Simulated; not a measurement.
Program: an electronic-structure code.

The input (input.yaml):

```yaml
crystal:
  periodic: [false, false, false]
  atoms:
    - { symbol: Si, position_ang: [0.004927, 0.03397, 0.072773] }
    - { symbol: O, position_ang: [-0.206969, 0.206733, 1.749056] }
    - { symbol: H, position_ang: [-1.212946, 0.181863, 1.885643] }
    - { symbol: H, position_ang: [1.433358, 0.04859, -0.1356] }
    - { symbol: "N", position_ang: [-0.705562, 1.279982, -0.947508] }
    - { symbol: C, position_ang: [-2.189502, 1.3564, -0.960346] }
    - { symbol: H, position_ang: [-2.601153, 0.336417, -1.015614] }
    - { symbol: H, position_ang: [-2.623234, 1.858528, -0.071038] }
    - { symbol: H, position_ang: [-2.531683, 1.913602, -1.848118] }
    - { symbol: C, position_ang: [-0.107104, 2.63653, -0.866072] }
    - { symbol: H, position_ang: [-0.429507, 3.239748, -1.730831] }
    - { symbol: H, position_ang: [-0.38629, 3.195973, 0.049733] }
    - { symbol: H, position_ang: [0.990142, 2.555493, -0.893963] }
    - { symbol: F, position_ang: [-0.726379, -1.347429, -0.391116] }
basis:
  gaussian: { orbitals: STO-3G }
hamiltonian:
  xc: r2scanh
md:
  timestep: -0.5
  n_steps: 25
  ensemble: nvt_nose_hoover
  temperature: 200.0
  initial_velocities: maxwell_boltzmann
  seed: 266234
  nose_hoover: { tau: 50.0, chain_length: 1 }
  masses: [{ species: H, mass: 10.0 }]
```

Command:

```bash
$ dft run input.yaml --threads 1 --pin off --max-ram 2048MiB --backend cpu --events-out ev --progress --plain --runs-dir out
```

**Question.** What does the program answer?

**Answer.** The program refused the input.

```
Error: invalid value for `md.timestep`: must be finite and > 0; got -0.5 fs
```

The r2SCANh/STO-3G dynamics run behind this (14 atoms in its input) lasted 0.03 s of wall time on one thread of Arm Neoverse V1. The host was shared, and the program was a development build.
